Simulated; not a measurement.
Reactions of FGeH$_{3}$OSi, SMILES `[F][GeH]1[O][SiH2]1`.

Gas-phase electronic energies from the program, PBE0-D4/def2-TZVP geometries. CBS: MP2 limit from def2 TZ/QZ plus the TZ coupled-cluster correction, frozen cores. This one scheme is used for every species, atoms too. No spin–orbit coupling; open shells (•) take unrestricted orbitals. Spin–orbit coupling would lower the free atoms: a little for F, O, Si; clearly for Ge. Bonds to Ge are less sure, by a few kJ/mol each and by 10 to 20 or more in all where they break to atoms, as the def2 sets lack core-valence functions. Scalar relativity is left out up to krypton. One conformer a species, not always the lowest.

Order these by ΔE at CCSD(T)/CBS, lowest first. (Estimate.)
A. `[F][GeH]1[O][SiH2]1` + NH₃ → `[NH2][GeH]1[O][SiH2]1` + H–F
B. `[F][GeH]1[O][SiH2]1` → `[F][Ge][O][SiH3]`
C. `[F][GeH]1[O][SiH2]1` + `CC(=N)CF` → `F[CH2][GeH]1[O][SiH2]1` + `CC(=N)F`
D. `[F][GeH]1[O][SiH2]1` → `F[SiH]1[O][GeH2]1`
E. `[F][GeH]1[O][SiH2]1` + `CC[Si]C` → `[CH3][GeH]1[O][SiH2]1` + `CC[Si]F`
F. `[F][GeH]1[O][SiH2]1` + fluoromethane → `F[CH2][GeH]1[O][SiH2]1` + H–F
G. `[F][GeH]1[O][SiH2]1` → F• + Ge• + 3 H• + O• + Si•
H. `[F][GeH]1[O][SiH2]1` + H₂O → `[OH][GeH]1[O][SiH2]1` + H–F

B (-1.62 eV), E (-1.15 eV), D (-0.90 eV), H (+0.25 eV), A (+0.46 eV), F (+0.86 eV), C (+1.11 eV), G (+23.55 eV).

Largest T1 diagnostic: 0.015, for `[F][Ge][O][SiH3]`.

Wall times of runs on species here (2 to 12 atoms): PBE0-D4/def2-TZVP relaxation (15 runs), 0.76 to 68 s each; PBE0-D4/def2-TZVP vibrational analysis (13 runs), 0.8 s to 3.1 min each. They ran on 2 to 4 threads of various AMD EPYC, Arm Neoverse and Intel Xeon processors (where recorded). Some hosts were shared, and the program was a development build.
